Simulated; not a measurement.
Consider the redistribution: `[AlH2][SiH2][SiH2][SiH3]` + `C[SiH](S)O[SiH3]` → `C[SiH](S)[SiH2][AlH2]` + `[SiH3]O[SiH2][SiH3]`.

Isolated molecules relaxed with PBE0-D4/def2-TZVP; ΔE leaves out vibrations. CCSD(T)/CBS adds triple-zeta CCSD(T) − MP2 to the extrapolated MP2 energy (def2 sets, frozen cores). DFT in def2-TZVPP. B3LYP here is the variant with VWN-RPA as its local correlation; programs differ in this. Each species was taken in one conformer, which may not be the lowest. Close contacts that the SMILES don't draw, and that count in the energies: H···Al 2.01 Å in `[AlH2][SiH2][SiH2][SiH3]`; Al···S 2.52 Å in `C[SiH](S)[SiH2][AlH2]`.

`[AlH2][SiH2][SiH2][SiH3]`:

Cartesian coordinates in Å:
```
Al 0.923 1.136 1.362
Si 0.615 1.277 -1.081
Si -0.016 -0.952 -1.388
Si -1.190 -1.131 0.623
H 2.167 0.282 1.864
H 0.114 2.075 2.355
H -0.531 2.124 -1.521
H 1.804 1.627 -1.909
H -0.856 -1.351 -2.550
H 1.153 -1.869 -1.288
H -0.311 -0.418 1.654
H -2.447 -0.341 0.631
H -1.425 -2.459 1.247
```

`C[SiH](S)O[SiH3]`:

Cartesian coordinates in Å:
```
C -0.695 -0.909 1.752
Si -0.819 -0.524 -0.057
S 0.342 -2.010 -1.072
O -0.255 0.979 -0.373
Si 1.126 1.730 -0.841
H -1.220 -0.148 2.334
H -1.141 -1.882 1.973
H 0.348 -0.927 2.076
H -2.215 -0.563 -0.553
H -0.084 -1.659 -2.297
H 2.264 1.327 0.025
H 1.446 1.395 -2.252
H 0.903 3.191 -0.717
```

`C[SiH](S)[SiH2][AlH2]`:

```xyz
14

C    -0.315   -0.534    2.345
Si   -0.530    0.213    0.647
S     1.340    1.324    0.113
Si   -0.663   -0.957   -1.365
Al    0.596    0.971   -2.269
H    -0.055    0.227    3.084
H     0.460   -1.303    2.339
H    -1.253   -1.007    2.650
H    -1.467    1.368    0.702
H     2.129    0.233    0.114
H    -2.059   -1.357   -1.698
H     0.137   -2.202   -1.138
H     1.965    0.746   -3.047
H    -0.286    2.280   -2.478
```

`[SiH3]O[SiH2][SiH3]`:

```xyz
12

Si    1.911    0.686   -0.798
O     0.307    0.971   -0.924
Si   -1.188    0.558   -0.390
Si   -1.102   -1.192    1.172
H     2.155   -0.414    0.174
H     2.446    0.296   -2.127
H     2.596    1.917   -0.330
H    -2.015    0.152   -1.558
H    -1.822    1.754    0.229
H    -0.306   -0.802    2.368
H    -0.493   -2.411    0.575
H    -2.488   -1.516    1.608
```

| level | ΔE (kcal/mol) | difference from CCSD(T)/CBS |
| --- | --- | --- |
| PBE-D4 | -0.1 | -0.6 |
| r2SCAN-D4 | 0.5 | 0.0 |
| PBE0-D4 | 0.0 | -0.5 |
| B3LYP-D4 | 0.2 | -0.3 |
| ωB97X-V | 0.0 | -0.5 |
| ωB97M-V | 0.2 | -0.3 |
| B2PLYP | 0.0 | -0.5 |
| PBE | -0.2 | -0.7 |
| r2SCAN | 0.4 | -0.1 |
| PBE0 | -0.1 | -0.6 |
| B3LYP | 0.1 | -0.4 |
| HF/def2-TZVPP | 0.3 | -0.2 |
| MP2/def2-TZVPP | -0.2 | -0.7 |
| SCS-MP2/def2-TZVPP | -0.4 | -0.9 |
| CCSD/def2-TZVPP | 0.5 | 0.0 |
| CCSD(T)/def2-TZVPP | 0.4 | -0.1 |
| HF/def2-QZVPP | 0.3 | -0.2 |
| MP2/def2-QZVPP | -0.1 | -0.6 |
| SCS-MP2/def2-QZVPP | -0.3 | -0.8 |
| HF/CBS(def2) | 0.3 | -0.2 |
| MP2/CBS(def2) | -0.1 | -0.6 |
| CCSD/CBS(def2) | 0.6 | 0.1 |
| CCSD(T)/CBS | 0.5 | 0 |

Largest T1 diagnostic among the species: 0.014.

CCSD(T)/CBS has its own doubt, a few kJ/mol and more with outer-core shells, so smaller differences from it don't rank the levels.

Wall-clock times of runs on species here (12 to 14 atoms): PBE-D4/def2-TZVPP single point (4 runs), 2 to 4.2 s each; r2SCAN-D4/def2-TZVPP single point (4 runs), 3.4 to 8.5 s each; B97M-V/def2-TZVPP single point (3 runs), 5.5 to 14 s each; wB97M-V/def2-TZVPP single point (4 runs), 9 to 25 s each; PBE0-D4/def2-TZVP relaxation (4 runs), 22 s to 6.5 min each; CCSD(T)/def2-TZVPP single point (4 runs), 74 s to 14 min each. They ran on 4 threads of Arm Neoverse V1 or Arm Neoverse V2 (where recorded). Some hosts were shared, so the times are rough. The program was a development build.
